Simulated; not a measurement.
Starting geometry of a relaxation: C2H6N (intended: SMILES CC[NH]), flat 2D drawing taken as the geometry.

```xyz
9

C     -1.0547     0.2024     0.0000
C      0.3456    -0.2018     0.0000
N      1.7459    -0.6061     0.0000
H     -2.0987     0.5038     0.0000
H     -0.7537     1.2452     0.0000
H     -1.3558    -0.8405     0.0000
H      0.0379    -1.2678     0.0000
H      0.6534     0.8643     0.0000
H      2.4802     0.1006     0.0000
```
Charge 0, spin multiplicity 2.

Method: PBE0-D3(BJ)/def2-TZVP, unrestricted.

The run did not converge; its last values are not results. Cause: geometry relaxation did not converge after 150 steps: max|allowed force component| = 8.90e-2 eV/Å (threshold 4.0e-3). From this flat start the C–C bond broke early in the run, and the remaining steps moved a loose pair of fragments, CH3 and CH2=NH. More steps or a looser threshold would not bring back the intended radical; start from a three-dimensional geometry closer to equilibrium.

It made 150 energy evaluations.
